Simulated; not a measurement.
```yaml
crystal:
  periodic: [false, false, false]
  atoms:
    - {symbol: N, position_ang: [-0.519232, 3.030031, 2.191778]}
    - {symbol: Si, position_ang: [-0.406292, -0.402589, 0.307084]}
    - {symbol: O, position_ang: [-1.094758, -2.804328, 2.748119]}
    - {symbol: C, position_ang: [1.410536, -0.933322, -2.661823]}
    - {symbol: O, position_ang: [-1.891118, 0.126869, -2.986847]}
    - {symbol: H, position_ang: [-0.188396, 3.354699, 4.628399]}
    - {symbol: H, position_ang: [-0.308168, 4.867163, 1.155227]}
    - {symbol: H, position_ang: [-1.217291, -4.797023, 2.360726]}
    - {symbol: H, position_ang: [1.522769, -3.277970, -3.586144]}
    - {symbol: H, position_ang: [3.062770, 0.614747, -4.204424]}
basis:
  gaussian: {orbitals: "6-31++G**"}
hamiltonian: {xc: {name: PBEsol}, dispersion: d3bj}
```

```sh
$ dft run in.yaml --threads 4 --pin off --events-out ev --progress --plain --max-ram 10444MiB
```

Output, abridged:

```
Functional definition: PBEsol
1245 factors; their error is unknown
mean field evaluation 1: about -14393.7403 eV, gradient 1.6e2 eV
mean field evaluation 2: about -13288.7148 eV, gradient 2.5e2 eV
mean field evaluation 4: about -14194.2834 eV, gradient 1.9e2 eV
mean field evaluation 8: about -14486.9388 eV, gradient 9.3e0 eV
mean field evaluation 16: about -14488.7264 eV, gradient 3.0e-1 eV
mean field evaluation 32: about -14488.7095 eV, gradient 4.6e-3 eV
mean field -14488.72584119 eV, -532.4508538527 hartree, gradient 2.1e-6 eV, S^2 0.000000; 20 other end points of the search recorded, 0 dependent functions left out
reference -14488.72598073 eV, -532.4508589806 hartree; 24, 24 occupied and 105, 105 virtual orbitals, 1245 factors
Total energy: -14488.79169043 eV, -532.4532737674 hartree
```

Question: What is wrong with this run?

Answer: The geometry is stretched to more than twice its size. The run converged. The result belongs to that input, not to the molecule as meant.
